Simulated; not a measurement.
Reaction (formal hydrolysis of a C–C bond): `O=CCC(=O)C(F)(F)F` + H₂O → `OC(F)(F)F` + `O=CCC=O`

Calculated with an electronic-structure code (gas phase, PBE0-D4/def2-TZVP geometries, no zero-point term in ΔE). CCSD(T)/CBS adds triple-zeta CCSD(T) − MP2 to the extrapolated MP2 energy (def2 sets, frozen cores). This one scheme is used for every species. Each species was taken in one conformer, which may not be the lowest.

```csv
species,CCSD(T)/CBS(def2) energy (Eh)
`O=CCC(=O)C(F)(F)F`,-603.70470
H₂O,-76.37941
`OC(F)(F)F`,-413.21409
`O=CCC=O`,-266.87212
```

**Question.** Work out ΔE.

**Answer.** ΔE = (-413.21409) + (-266.87212) − (-603.70470) − (-76.37941) = -0.00210 Eh = -1.3 kcal/mol.

Largest T1 diagnostic among the species: 0.016.

At CCSD(T), def2-SVP lies −5.2 kcal/mol from the extrapolated value and def2-TZVPP −1.1 kcal/mol. In def2-TZVPP, CCSD(T) changes the Hartree–Fock value by +6.4 kcal/mol (the triples alone add +0.7 kcal/mol) and MP2 changes it by +7.1 kcal/mol. From BLYP to BHLYP (50 % exact exchange), in def2-TZVPP and without D4, ΔE moves by −1.0 kcal/mol.

Wall-clock times of runs on species here: PBE0-D4/def2-TZVP vibrational analysis (4 runs), 0.8 s to 5.7 min each. They ran on 2 threads of AMD EPYC 7R13 (where recorded), plus one NVIDIA H100 GPU for one of the runs. Some shared hosts and GPUs; development build.
